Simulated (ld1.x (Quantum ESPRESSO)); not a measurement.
Scattering properties, TM potential for iodine (I)

I, norm-conserving Troullier–Martins (Kleinman–Bylander form), made with ld1.x (Quantum ESPRESSO) 7.5 (PBEsol, fully relativistic). Core [Kr], reference 4d10 5s2 5p4.5 (charge +0.5). Waves: 5s (bound): rc 1.55 bohr; 5p (bound): rc 1.75 bohr; 4d (bound): rc 1.55 bohr. Local part: all-electron potential smoothed inside 1.35 bohr (lloc = -1). Core correction: Bessel-smoothed model core inside 1.40 bohr.

Open shells are filled in proportion to 2j + 1 (rel_dist='average').

The phase is arctan(r·u′/u) with u = r·R(r), unwrapped; energies in Ry, scanned from -6 to 5 Ry. A pole is an energy at which the radial function vanishes at the test radius. The pseudo phase is shifted by a multiple of π to meet the all-electron one at the reference energy, and phase errors are pseudo minus all-electron; the curves can meet again beyond the range given. Levels narrower than the energy grid can be missing from the lists of poles.

Q: For each channel, where are the poles, and over which energies does the pseudopotential scatter like the atom?

A:

```csv
channel,radius (bohr),reference energy (Ry),"poles, all-electron","poles, pseudo",unbroken range about the reference energy with phases within 0.05 rad,phase error 1 Ry above the reference energy (rad)
s,1.89,-1.60,2.60,2.29,below 4.3,-0.003
p1/2,1.89,-0.87,4.38,"-0.59, 4.90",below -0.7,-3.063
p3/2,1.89,-0.79,4.91,-1.10,-1.0 to 0.1,+0.052
d3/2,1.89,-4.10,-3.84,-3.84,below 1.4,+0.001
d5/2,1.89,-3.97,-3.70,-3.70,below 1.5,+0.001
```

Note: ghost states, extra bound levels that the all-electron valence spectrum of the same l lacks: s at -129.0 eV, p3/2 at -15.2 eV, p1/2 at -7.9 eV. A true bound ghost makes a file unfit for plane-wave use.

Phases in the d5/2 channel:

```json
{"E (Ry)": "-6.00", "all-electron": "1.303", "pseudo": "1.303"}
{"E (Ry)": "-5.48", "all-electron": "1.268", "pseudo": "1.268"}
{"E (Ry)": "-4.96", "all-electron": "1.197", "pseudo": "1.198"}
{"E (Ry)": "-4.44", "all-electron": "0.904", "pseudo": "0.905"}
{"E (Ry)": "-3.92", "all-electron": "-1.377", "pseudo": "-1.377"}
{"E (Ry)": "-3.40", "all-electron": "-1.673", "pseudo": "-1.672"}
{"E (Ry)": "-2.88", "all-electron": "-1.750", "pseudo": "-1.750"}
{"E (Ry)": "-2.36", "all-electron": "-1.797", "pseudo": "-1.796"}
{"E (Ry)": "-1.84", "all-electron": "-1.836", "pseudo": "-1.835"}
{"E (Ry)": "-1.32", "all-electron": "-1.877", "pseudo": "-1.874"}
{"E (Ry)": "-0.80", "all-electron": "-1.923", "pseudo": "-1.919"}
{"E (Ry)": "-0.28", "all-electron": "-1.982", "pseudo": "-1.975"}
{"E (Ry)": "0.24", "all-electron": "-2.062", "pseudo": "-2.051"}
{"E (Ry)": "0.76", "all-electron": "-2.181", "pseudo": "-2.161"}
{"E (Ry)": "1.28", "all-electron": "-2.372", "pseudo": "-2.334"}
{"E (Ry)": "1.80", "all-electron": "-2.702", "pseudo": "-2.627"}
{"E (Ry)": "2.32", "all-electron": "-3.220", "pseudo": "-3.098"}
{"E (Ry)": "2.84", "all-electron": "-3.747", "pseudo": "-3.633"}
{"E (Ry)": "3.36", "all-electron": "-4.090", "pseudo": "-4.012"}
{"E (Ry)": "3.88", "all-electron": "-4.289", "pseudo": "-4.236"}
{"E (Ry)": "4.40", "all-electron": "-4.410", "pseudo": "-4.372"}
{"E (Ry)": "4.92", "all-electron": "-4.491", "pseudo": "-4.461"}
```

The calculation behind this took 2 s of wall time on one thread (processor not recorded).
